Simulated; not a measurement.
All-electron atom: Bh2+ in [Hg] 5f14 6p5 6d4 7s1 7d1 (not the ground configuration). Calculated with a radial shooting solver on a logarithmic mesh with Libxc functionals: Dirac Kohn-Sham, PBEsol, spin-unpolarised, spherical densities, finite nucleus; open shells fill j = l - 1/2 first; Fermi nuclear charge, rms radius 5.97 fm (estimated from 0.836 A^(1/3) + 0.57 fm).

Spin-orbit splittings of the eigenvalues, e(l+1/2) - e(l-1/2), with zeta = 2 splitting/(2l+1) and mean radii in bohr:

shell  occ.  splitting (eV)  zeta (eV)  <r> j=l-1/2  <r> j=l+1/2
2p        6            8386       5591      0.03455      0.04706
3p        6            2006       1337       0.1074       0.1297
3d       10           362.2      144.9       0.1108       0.1171
4p        6           560.8      373.9       0.2446       0.2860
4d       10           94.85      37.94       0.2781       0.2894
4f       14           27.34      7.812       0.2696       0.2749
5p        6           154.5      103.0       0.5078       0.5919
5d       10           22.38      8.951       0.6344       0.6612
5f       14           4.116      1.176       0.8174       0.8387
6p        5           28.44      18.96        1.138        1.376
6d        4           2.269     0.9074        1.815        1.916
7d        1          0.3012     0.1205        4.959        5.123

Time and hardware: the run behind this needed 0.22 s on one thread of Arm Neoverse V2. The host was shared with other jobs, which can slow a run.
